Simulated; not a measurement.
Single points on Cu(CNMe)F (C₂H₃CuFN).

```yaml
crystal:
  periodic: [false, false, false]
  atoms:
    - {symbol: Cu, position_ang: [-0.007887, 0.013475, -2.700803]}
    - {symbol: C, position_ang: [-0.002086, 0.005848, -0.926478]}
    - {symbol: N, position_ang: [0.005552, -0.002926, 0.257743]}
    - {symbol: C, position_ang: [0.004444, -0.007858, 1.665462]}
    - {symbol: H, position_ang: [0.289697, 0.990802, 2.055971]}
    - {symbol: H, position_ang: [0.727457, -0.756393, 2.050300]}
    - {symbol: H, position_ang: [-1.004686, -0.262110, 2.050450]}
    - {symbol: F, position_ang: [-0.012491, 0.019173, -4.452645]}
basis:
  gaussian: {orbitals: def2-TZVP, initial_orbitals: start.molden}
hamiltonian: {xc: hf}
scf: {omitted_lower_state_checks: [starts]}
output: {orbitals: {seedname: orbitals}}
```

The file start.molden holds the orbitals of an earlier run on this structure, at another level or in another basis.

```sh
$ dft run in.yaml --threads 4 --pin off --events-out ev --progress --plain --max-ram 3916MiB
```

Shortened log:

```
Functional definition: HF
1660 factors; their error is unknown
mean field evaluation 1: about -50894.2463 eV, gradient 3.2e1 eV
mean field evaluation 2: about -50895.6050 eV, gradient 2.3e0 eV
mean field evaluation 4: about -50895.6387 eV, gradient 4.7e-4 eV
mean field -50895.99099003 eV, -1870.3931703417 hartree, gradient 1.4e-5 eV, S^2 0.000000; 0 other end points of the search recorded, 0 dependent functions left out
reference -50895.99099003 eV, -1870.3931703417 hartree; 30, 30 occupied and 157, 157 virtual orbitals, 1660 factors
Total energy: -50895.99099003 eV, -1870.3931703417 hartree
Checks for a lower state left out: starts
```

Hardware: 4 threads of Arm Neoverse V1 on a shared host. Wall time 1.4 s.

First input, but with `gaussian: {orbitals: def2-TZVPD, initial_orbitals: start.molden}`, `hamiltonian: {xc: pbe0, dispersion: d4}` (abridged; 3 s):

```
Functional definition: PBE0
mean field -50960.27222879 eV, -1872.7554622948 hartree, gradient 1.3e-5 eV, S^2 0.000000
Total energy: -50960.38452762 eV, -1872.7595892009 hartree
Checks for a lower state left out: starts
```

As the first input, with `hamiltonian: {xc: {name: wB97X-V}}` (abridged; 6 s):

```
Functional definition: wB97X-V
mean field -50967.36433295 eV, -1873.0160923156 hartree, gradient 1.7e-5 eV, S^2 0.000000
Total energy: -50967.36433047 eV, -1873.0160922244 hartree
Checks for a lower state left out: starts
```

First input, but with `hamiltonian: {xc: lda}` (abridged; 0.95 s):

```
Functional definition: SPW92
mean field -50850.19549081 eV, -1868.7102167870 hartree, gradient 1.8e-5 eV, S^2 0.000000
Total energy: -50850.19553878 eV, -1868.7102185498 hartree
Checks for a lower state left out: starts
```

As the first input, with `correlation: {method: ccsd_t, frozen_orbitals: {C: 1, Cu: 9, F: 1, H: 0, "N": 1}}` and without the key `hamiltonian` (abridged; 58 s):

```
Functional definition: HF
mean field -50895.99132259 eV, -1870.3931825631 hartree, gradient 5.1e-6 eV, S^2 0.000000
13 core orbitals not correlated: weight in the atoms' cores, before any rotation towards them, 1.000 or more for the frozen orbitals, at most 0.000 for the correlated occupied ones
second order -33.74564129 eV of doubles, -0.00000000 eV of singles
cycle   1  -29.94194122 eV  change     3.8e0 eV  update   2.9e-1
cycle   2  -31.61775121 eV  change    -1.7e0 eV  update   2.4e-1
cycle   3  -32.00882549 eV  change   -3.9e-1 eV  update   6.9e-2
cycle   4  -32.08072009 eV  change   -7.2e-2 eV  update   3.4e-2
cycle   5  -32.03574262 eV  change    4.5e-2 eV  update   1.4e-2
cycle   6  -32.02568715 eV  change    1.0e-2 eV  update   5.8e-3
cycle   7  -32.02978607 eV  change   -4.1e-3 eV  update   3.4e-3
cycle   8  -32.02875146 eV  change    1.0e-3 eV  update   1.4e-3
cycle   9  -32.02759668 eV  change    1.2e-3 eV  update   6.2e-4
cycle  10  -32.02817188 eV  change   -5.8e-4 eV  update   2.8e-4
cycle  11  -32.02852345 eV  change   -3.5e-4 eV  update   1.2e-4
cycle  12  -32.02831897 eV  change    2.0e-4 eV  update   8.0e-5
cycle  13  -32.02821676 eV  change    1.0e-4 eV  update   3.8e-5
cycle  14  -32.02826900 eV  change   -5.2e-5 eV  update   1.2e-5
cycle  15  -32.02823514 eV  change    3.4e-5 eV  update   7.4e-6
perturbative correction -1.46595555 eV, -0.0538728728 hartree
Total energy: -50929.48551328 eV, -1871.6240713678 hartree
Checks for a lower state left out: starts
```

As the first input, with `gaussian: {orbitals: def2-SVP, initial_orbitals: start.molden}`, `hamiltonian: {xc: pbe0, dispersion: d4}` (abridged; 1.1 s):

```
Functional definition: PBE0
mean field -50945.99351748 eV, -1872.2307293329 hartree, gradient 3.5e-5 eV, S^2 0.000000
Total energy: -50946.10582728 eV, -1872.2348566419 hartree
Checks for a lower state left out: starts
```

The first input with `gaussian: {orbitals: def2-TZVPD, initial_orbitals: start.molden}`, `hamiltonian: {xc: pbe, dispersion: d4}` (abridged; 2.2 s):

```
Functional definition: PBE
mean field -50960.67532428 eV, -1872.7702757811 hartree, gradient 2.4e-5 eV, S^2 0.000000
Total energy: -50960.80857747 eV, -1872.7751727454 hartree
Checks for a lower state left out: starts
```

Geometry: PBE-D4/def2-SVP.

Correlated methods freeze 13 core orbitals. At CCSD(T)/def2-TZVP the test of the restricted singlet for broken spin symmetry was undecided.
